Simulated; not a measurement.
Final energies of ScH in kcal/mol relative to the state "triplet", each level at its own relaxed geometry (unnamed code in def2-TZVP; correlated levels with the program's default frozen cores; open shells unrestricted; singlets unrestricted at PBE, unrestricted at r2SCAN, unrestricted at B3LYP (VWN5), unrestricted at PBE0, unrestricted at CCSD(T)). Multiplicity 5 is not shown (unconverged, doubtful, dissociated or too high). An optimiser finds the nearest stationary point, so a lower structure may exist.

A dagger marks a broken-symmetry M_S = 0 solution, which mixes the singlet with higher spin states; where it is the zero, the whole column rests on it.

The multiplicity alone is fixed; the levels may sit in different spatial states of the open shells.

CCSD(T) started from a stationary point reached with PBE0/def2-TZVP, and so inherits that basin.

The structure taken as zero, at frozen-core CCSD(T)/def2-TZVP:

```xyz
2

Sc    -0.0343    -0.0083    -0.9373
H      0.0343     0.0083     0.9373
```
Charge 0, spin multiplicity 3.

| state | ends at CCSD(T) as | PBE | r2SCAN | B3LYP (VWN5) | PBE0 | CCSD(T) |
|---|---|---|---|---|---|---|
| singlet | bonds of the start (C∞v) | -1.6† | 1.0† | -1.0† | 1.1† | 3.6† |
| triplet | bonds of the start (C∞v) | 0.0 | 0.0 | 0.0 | 0.0 | 0.0 |

Frozen core orbitals: 5, fewer than the noble-gas cores hold.
singlet at CCSD(T): With <S²> = 1.01 for the reference, this M_S = 0 solution mixes singlet and triplet and is not a pure singlet. It is an open-shell solution, not the closed-shell ¹Σ⁺ state known to be the ground state of ScH, so this column does not show that the ground state is a triplet.
